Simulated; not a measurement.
Program: an electronic-structure code.

`Cl[SiH2]/C=C\[Si](Cl)(Cl)Cl`. Total charge 0; spin multiplicity 1. The structure was optimised at the PBE0-D4/def2-TZVP level. It is one conformer, not always the lowest.

```xyz
12

Cl    2.645    0.456   -1.915
Si    0.826    1.132   -1.242
C     0.723    0.830    0.594
C    -0.034   -0.062    1.239
Si   -1.180   -1.317    0.502
Cl   -2.812   -0.449   -0.354
Cl   -0.247   -2.463   -0.896
Cl   -1.818   -2.527    2.010
H    -0.245    0.430   -1.978
H     0.771    2.592   -1.491
H     1.358    1.476    1.203
H     0.014   -0.099    2.328
```

(1) What is the dipole moment at B3LYP/def2-TZVPP? (Estimate.)

(2) And with PBE, r2SCAN, ωB97M-V? (An estimate is asked.)

(3) Give the Mulliken charges with B3LYP, ωB97M-V, PBE in def2-TZVPP. (An estimate is asked.)

Results:

(1) The calculation gave: 1.93 D, with components (0.09, 1.47, 1.25) D in this frame, pointing from negative to positive charge.

(2) The calculation gave: PBE 1.86 D, r2SCAN 1.93 D, ωB97M-V 1.92 D.

(3) The calculation gave: 
```json
{"atom": "Cl1", "B3LYP": "-0.25", "ωB97M-V": "-0.21", "PBE": "-0.22"}
{"atom": "Si2", "B3LYP": "0.46", "ωB97M-V": "0.36", "PBE": "0.38"}
{"atom": "C3", "B3LYP": "-0.19", "ωB97M-V": "-0.22", "PBE": "-0.14"}
{"atom": "C4", "B3LYP": "-0.20", "ωB97M-V": "-0.22", "PBE": "-0.17"}
{"atom": "Si5", "B3LYP": "0.65", "ωB97M-V": "0.54", "PBE": "0.54"}
{"atom": "Cl6", "B3LYP": "-0.20", "ωB97M-V": "-0.16", "PBE": "-0.17"}
{"atom": "Cl7", "B3LYP": "-0.19", "ωB97M-V": "-0.15", "PBE": "-0.16"}
{"atom": "Cl8", "B3LYP": "-0.20", "ωB97M-V": "-0.16", "PBE": "-0.17"}
{"atom": "H9", "B3LYP": "-0.05", "ωB97M-V": "-0.01", "PBE": "-0.04"}
{"atom": "H10", "B3LYP": "-0.06", "ωB97M-V": "-0.02", "PBE": "-0.06"}
{"atom": "H11", "B3LYP": "0.11", "ωB97M-V": "0.12", "PBE": "0.10"}
{"atom": "H12", "B3LYP": "0.12", "ωB97M-V": "0.13", "PBE": "0.11"}
```

B3LYP here is the variant with VWN-RPA as its local correlation; programs differ in this.

Wall times of runs on this molecule (12 atoms): B97M-V/def2-TZVPP single point, 3.2 s; PBE0-D4/def2-TZVPP single point, 3.3 s; wB97M-V/def2-TZVPP single point, 3.5 s; PBE0-D4/def2-TZVP relaxation, 16 s. They ran on one NVIDIA H100 GPU, with 2 threads (processor not recorded). Some GPUs were shared, and the program was a development build.
